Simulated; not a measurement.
Kinetic energies: the exact non-interacting value of the Kohn-Sham orbitals and orbital-free approximations, in hartree. Species: Cu+ [Ar] 3d10; Cm+ [Rn] 5f7 7s2; Ag17+ [Ar] 3d10 4s2. Method: non-relativistic Kohn-Sham, exchange-only PBE, spin-polarised, spherical densities, point nucleus; computed with a radial shooting solver on a logarithmic mesh with Libxc functionals. Every spin shell is full or empty, so the densities are truly spherical. Functionals are evaluated on that one density, not self-consistently.

functional          Cu+      Cm+    Ag17+
exact           1638.67  28390.9  5086.86
Thomas-Fermi     1532.8    27159   4809.4
von Weizsacker   818.45   9452.3   2218.9
TF + vW          2351.2    36612   7028.4
TF + vW/5        1696.5    29050   5253.2
APBEK            1637.7    28408   5096.8
Thakkar          1629.1    28160   5063.5
Pearson          1616.5    28172   5039.7
Ernzerhof        1630.2    28263   5072.3

Time and hardware: 3 timed runs behind this needed 0.22 to 0.48 s of wall time each, on one thread (processor not recorded).
